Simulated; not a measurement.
Results at the PBE0-D4/def2-TZVP geometry: size of the dipole moment (PBE/def2-TZVPP) 2.17 D; LUMO energy (PBE/def2-TZVPP) -3.46 eV; HOMO–LUMO gap (PBE/def2-TZVPP) 3.62 eV.

Q: Which molecule gave them?
A. `[C][Se]`
B. `Cc1nccs1`
C. `CC(=O)C#N`
D. `c1ccnnc1`

A: A. The others give `Cc1nccs1`: 1.18, -1.53, 4.42; `CC(=O)C#N`: 3.43, -3.54, 3.52; `c1ccnnc1`: 4.04, -2.47, 2.74.

Wall-clock times of runs on species here: PBE0-D4/def2-TZVP vibrational analysis (4 runs), 6.5 s to 2.2 min each. They ran on 2 to 4 threads of various AMD EPYC, Arm Neoverse and Intel Xeon processors, plus one NVIDIA H100 GPU for one of the runs. Shared hosts and GPUs; development build.
